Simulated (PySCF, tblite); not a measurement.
Isomers of C7H9O (doublet state). Level: GFN2-xTB in tblite, geometry and Hessian alike; calculated harmonic values, unscaled, isolated species. Against measured fundamentals such values can be off by several per cent, at times by over 20. One conformer each. Open shells enter through the occupations alone, without spin polarisation, and single modes of such species can be off by tens of per cent.

Electronic energies: B3LYP/pcH-1 single points on the GFN2-xTB geometries (PySCF, gas phase).

```csv
SMILES,"electronic energy, lowest = 0 (kJ/mol)"
C=CC1=CCC[C]1O,0.0
[CH2]CCC(=O)C=C=C,111.9
C=C(C)/C=[C]\C(C)=O,71.7
[H]/[C]=C1\C(=C)C[C@H]1CO,220.3
O[C@@H]1C[C]2CC=C[C@@H]21,122.2
C=CC[C@@H]1[C]=CCO1,195.7
C=C[C@H](C)/[C]=C\C=O,129.0
```

Q: How do GFN2-xTB zero-point energies change the relative energies?

A: 
```csv
SMILES,ZPE (kJ/mol),of it from modes above 1550 cm⁻¹,electronic (kJ/mol),"with ZPE, lowest = 0 (kJ/mol)",lowest mode (cm⁻¹),rings
C=CC1=CCC[C]1O,359.5,175.5,0.0,0.0,72,1
C=C(C)/C=[C]\C(C)=O,351.1,194.5,71.7,63.4,31,0
[CH2]CCC(=O)C=C=C,345.0,185.7,111.9,97.4,11,0
O[C@@H]1C[C]2CC=C[C@@H]21,364.7,173.8,122.2,127.4,76,2
C=C[C@H](C)/[C]=C\C=O,352.2,193.1,129.0,121.8,33,0
C=CC[C@@H]1[C]=CCO1,359.6,182.3,195.7,195.9,54,1
[H]/[C]=C1\C(=C)C[C@H]1CO,354.4,184.4,220.3,215.3,60,1
```

The zero-point energies span 19.7 kJ/mol, from `[CH2]CCC(=O)C=C=C` to `O[C@@H]1C[C]2CC=C[C@@H]21`. The lowest isomer stays, but the order above it changes.

Q: And how do the electronic energies of GFN2-xTB itself compare?

A: `C=CC1=CCC[C]1O` 0.0; `C=C(C)/C=[C]\C(C)=O` 120.2; `[CH2]CCC(=O)C=C=C` 202.1; `O[C@@H]1C[C]2CC=C[C@@H]21` 63.7; `C=C[C@H](C)/[C]=C\C=O` 199.0; `C=CC[C@@H]1[C]=CCO1` 193.4; `[H]/[C]=C1\C(=C)C[C@H]1CO` 201.7 kJ/mol, lowest = 0. Against the energies above, taken from the same isomer `C=CC1=CCC[C]1O`, the largest difference is 90.2 kJ/mol.

Q: What do entropy and thermal enthalpy add at 298.15 K and 1 bar (rigid rotor, harmonic oscillator, one conformer each)?

A: 
| SMILES | point group | symmetry number | S (J/(mol K)) | H − H(0) (kJ/mol) | ZPE + H − H(0) − TS (kJ/mol) |
| --- | --- | --- | --- | --- | --- |
| C=CC1=CCC[C]1O | Cs | 1 | 374.8 | 24.28 | 272.0 |
| C=C(C)/C=[C]\C(C)=O | C1 | 1 | 431.8 | 29.14 | 251.5 |
| O[C@@H]1C[C]2CC=C[C@@H]21 | C1 | 1 | 349.9 | 20.86 | 281.2 |
| C=C[C@H](C)/[C]=C\C=O | C1 | 1 | 412.0 | 27.78 | 257.2 |
| C=CC[C@@H]1[C]=CCO1 | C1 | 1 | 379.6 | 23.77 | 270.2 |
| [H]/[C]=C1\C(=C)C[C@H]1CO | C1 | 1 | 377.5 | 24.55 | 266.4 |

S holds R ln(2S + 1) for the spin.

Not tabulated: `[CH2]CCC(=O)C=C=C` (lowest mode only 11 cm⁻¹).

Wall times with 17 atoms in the input: PySCF (7 runs), 66 s to 2.1 min each. They ran on one thread of various AMD EPYC and Arm Neoverse processors. The times give a sense of scale. The hosts were shared with other jobs, which can slow a run.
